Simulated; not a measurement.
```yaml
crystal:
  periodic: [false, false, false]
  atoms:
    - {symbol: Sn, position_ang: [1.034643, 2.208042, -0.766868]}
    - {symbol: Sn, position_ang: [-1.469284, 0.309832, -2.433880]}
    - {symbol: Sn, position_ang: [0.538817, -2.292047, -0.712016]}
    - {symbol: Sn, position_ang: [-2.139207, -0.387555, 1.148809]}
    - {symbol: Sn, position_ang: [1.975836, -0.013734, 2.848710]}
    - {symbol: S, position_ang: [1.089321, -0.118606, -1.990074]}
    - {symbol: S, position_ang: [-2.022732, -1.827992, -1.041444]}
    - {symbol: S, position_ang: [2.289259, 1.859147, 1.402154]}
    - {symbol: S, position_ang: [0.188055, -1.446731, 1.749898]}
    - {symbol: S, position_ang: [-1.484707, 1.709654, -0.205289]}
basis:
  gaussian: {orbitals: def2-TZVP}
total_charge: -1
magnetization: {spin_polarized: true, initial_magnetization: 1}
hamiltonian: {xc: pbe0, dispersion: d4}
scf: {omitted_lower_state_checks: [starts]}
output: {orbitals: {seedname: orbitals}}
```

```sh
$ dft run in.yaml --threads 4 --pin off --events-out ev --progress --plain --max-ram 6963MiB
```

Q: Does this run fit into the memory that it is given?

A: No. It has 435 basis functions, and the program plans for 9 GiB where 7 GiB are given.

The PBE0-D4/def2-TZVP single point behind this (10 atoms in its input) lasted 10 s of wall time on 4 threads of Arm Neoverse V2. The host was shared, and the program was a development build.
